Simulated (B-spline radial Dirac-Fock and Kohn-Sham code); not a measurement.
## Auger decay of the 4p1/2 hole in Fr⁺

System: the Fr⁺ ion, 1s2 2s2 2p6 3s2 3p6 3d10 4s2 4p6 4d10 4f14 5s2 5p6 5d10 6s2 6p6.

Input of the calculation (task.json; shells as n, l, electrons):

```json
{"items": [{
  "Z": 87,
  "q": 1,
  "cfg": [[1, 0, 2], [2, 0, 2], [2, 1, 6], [3, 0, 2], [3, 1, 6], [3, 2, 10], [4, 0, 2], [4, 1, 6], [4, 2, 10], [4, 3, 14], [5, 0, 2], [5, 1, 6], [5, 2, 10], [6, 0, 2], [6, 1, 6]],
  "A": 223,
  "rrms": 5.6951,
  "do": ["binding", "quiet", "decay"],
  "holes": ["K", "L1", "L2", "L3", "M1", "M2", "M3", "M4", "M5", "N1", "N2", "N3", "N4", "N5", "N6", "N7"]
}]}
```

Command: `python xray_run.py task.json out`

The computed values come from a radial B-spline solver: one-electron (LDA, Dirac) transition rates at Dirac-Fock energies. Kinetic energies are configuration averages from the vacuum level; the two-hole energies are estimated from single-hole states.

```csv
transition,kinetic energy (eV),width (meV),share (%)
N2-N4N6,103.1,1650,12.3
N2-N4N7,107.3,3710,27.7
N2-N5N6,131.6,671,5.0
N2-N4O1,133.1,708,5.3
N2-N4O2,190.3,561,4.2
N2-N5O2,221.2,464,3.5
N2-N4O3,227.2,763,5.7
N2-N4O4,313.9,404,3.0
N2-N4O5,318.8,626,4.7
N2-N7O2,542.1,576,4.3
```

Coster-Kronig rates are the weakest part of this model and often come out 1.5 to 2.5 times too large. Super-Coster-Kronig decay this fast strains the one-particle picture, and such widths tend to come out too large. The listed channels hold 76 % of the non-radiative rate. Summed by principal shells, of 13.4 eV in all: NNN 48.7 %, NNO 43.9 %, NNP 4.7 %, NOO 2.3 %, NOP 0.4 %.
